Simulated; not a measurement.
Molecule: SnCl2, net charge 0, triplet state. SMILES: [Cl][Sn][Cl]
Geometry: optimised at B3LYP-D3(BJ)/def2-TZVP.

Wanted: vertical electron affinity (to the doublet state of charge -1; a negative value means that the extra electron is unbound and the number depends on the basis; each state is the SCF solution reached for its spin), in eV. Cores are frozen in MP2, double hybrids, RPA and coupled cluster. Open shells: UHF or UKS. Spin-orbit coupling is left out. The frozen core is the preceding noble-gas configuration, with the filled d and f shells of earlier blocks. Elements after Kr use the def2 effective core potentials (scalar-relativistic). Anions need diffuse functions: plain sets have none, and the def2-D sets add few, on some elements no p functions. 

| level | program | vertical electron affinity (eV) |
|---|---|---|
| r2SCAN/def2-TZVPD | unnamed code | 3.93 |
| PBE0/def2-TZVPD | unnamed code | 3.96 |
| wB97X-V/def2-TZVPD | unnamed code | 4.09 |
| B2PLYP/def2-TZVPD | unnamed code | 3.94 |
| MP2/def2-SVPD | unnamed code | 3.62 |
| CCSD(T)/def2-TZVPPD | unnamed code | 3.77 |
